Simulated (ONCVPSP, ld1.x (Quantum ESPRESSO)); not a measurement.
# Hardness and transferability of assorted potentials

Generated with ld1.x 7.5 (TM, RRKJ, ultrasoft, PAW), atompaw 4.2 or ONCVPSP 4.0.1. The cutoff is in Ry: for ld1.x and atompaw files where the sum of valence levels is converged to 10 mRy in a Bessel basis, for ONCV files where the hardest occupied wave has 1 mHa per electron of residual kinetic energy. The error is the largest all-electron minus pseudo excitation energy over each file’s own four to seven test configurations (ionisations up to +4, promotions, holes and added fractions of an electron), all of which were solved. The labels leave out finer settings (local radius, basis sizes, second energies), which also bear on the numbers. Spin-polarised tests are not counted. The rows are a selection from randomly drawn settings: files with unsolved tests, undetermined cutoffs or missed reference levels are left out.

A true bound ghost makes a file unfit for plane-wave use even where its test errors are small: the radial tests pick states by their node count and pass the ghost by.

| element | potential | cutoff (Ry) | largest error (meV) | bound ghosts |
| --- | --- | --- | --- | --- |
| Zn | ONCV, PBEsol, scalar-relativistic, rc 1.30/0.80/0.95/1.45 (spdf), local smoothed, core correction yes, reference 3s2 3p6 3d10 4s2, qcut 10.3/19.3/18.1/6.7, projectors 2/2/2/3 | 250 | -10 | f |
| Se | ONCV, LDA (Perdew-Wang 92), scalar-relativistic, rc 1.32/1.58/0.92 (spd), local smoothed, core correction yes, reference 3s2 3p6 3d10 4s2 4p4, qcut 11/13.9/23.3, projectors 2/2/2 | 324 | -661 | none |
| Rb | RRKJ, LDA (PZ), fully relativistic, rc 2.15/1.95/2.95 (spd), local d, core correction no, reference 4s2 4p6 4d0 5s0 5p0 | 35 | -26 | none |
| Te | ONCV, PBE, scalar-relativistic, rc 1.25/1.15/1.30 (spd), local smoothed, core correction yes, reference 4s2 4p6 4d10 5s2 5p4, qcut 11.9/12.8/13.8, projectors 3/2/2 | 125 | -77 | none |
| Lr | ONCV, PBE, scalar-relativistic, rc 1.70/2.85/2.70/1.30 (spdf), local smoothed, core correction yes, reference 5f14 6s2 6p6 7s1.75 7p1.25, qcut 5.3/3.8/4/15.9, projectors 2/2/2/2 | 169 | -13 | p |

Task: Fill in the row for V: ONCV, PBE, fully relativistic, rc 3.00/2.65/1.25 (spd), local smoothed, core correction yes, reference 3d3 4s2, qcut 2.2/2.5/11, projectors 2/2/2.

Result: cutoff 99 Ry, largest error -283 meV, bound ghosts: s.

Task: Fill in the row for Ra: ONCV, PW91, scalar-relativistic, rc 2.55/2.65/2.40 (spd), local d, core correction yes, reference 6s2 6p6 7s2, qcut 5.2/5.6/4.1, projectors 2/2/0.

Result: cutoff 19 Ry, largest error -5.1 meV, bound ghosts: none.

Task: Fill in the row for Zr: ONCV, PBEsol, fully relativistic, rc 2.30/2.25/2.25/2.85 (spdf), local d, core correction yes, reference 4s2 4p6 4d2 5s2, qcut 4.5/5.4/7.7/4.1, projectors 2/2/0/2.

Result: cutoff 31 Ry, largest error -173 meV, bound ghosts: none.

Timing: 8 timed runs behind this needed 3.4 to 16 s of wall time each (median 8.9 s), on one thread (processor not recorded).
